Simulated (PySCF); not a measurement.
B(Me)2(vinyl) (C₄H₉B), SMILES C=CB(C)C.

Geometry optimised at B3LYP-D3(BJ)/def2-SVP. One conformer was computed; it need not be the lowest.

Two levels are set side by side: PBE/def2-TZVP (PySCF) and B3LYP/def2-TZVP (PySCF). Same geometry, gas phase. Differences are taken from unrounded values.

```json
[
 {"quantity": "orbital gap (eV)", "B3LYP": "6.18"},
 {"quantity": "highest occupied level (eV)", "B3LYP": "-7.78"},
 {"quantity": "lowest empty level (eV)", "B3LYP": "-1.59"},
 {"quantity": "dipole moment (D)", "B3LYP": "0.40"},
 {"quantity": "mean polarisability (bohr³)", "B3LYP": "64.7"}
]
```

Problem. What does PBE give, and how far is it from B3LYP? (Estimate from the structure and the level; the computed values follow.)

Solution. 
```json
[
 {"quantity": "orbital gap (eV)", "PBE": "4.58", "PBE minus B3LYP": "-1.61"},
 {"quantity": "highest occupied level (eV)", "PBE": "-6.94", "PBE minus B3LYP": "0.84"},
 {"quantity": "lowest empty level (eV)", "PBE": "-2.37", "PBE minus B3LYP": "-0.77"},
 {"quantity": "dipole moment (D)", "PBE": "0.36", "PBE minus B3LYP": "-0.03"},
 {"quantity": "mean polarisability (bohr³)", "PBE": "66.4", "PBE minus B3LYP": "1.7"}
]
```

Without exact exchange PBE keeps part of each electron's self-repulsion, which lifts occupied levels and narrows the gap. Differences between two approximate levels are no errors against the true value.

Rough cost on one machine, each run with all the roots and properties that it gave: B3LYP against PBE within a factor of 2.
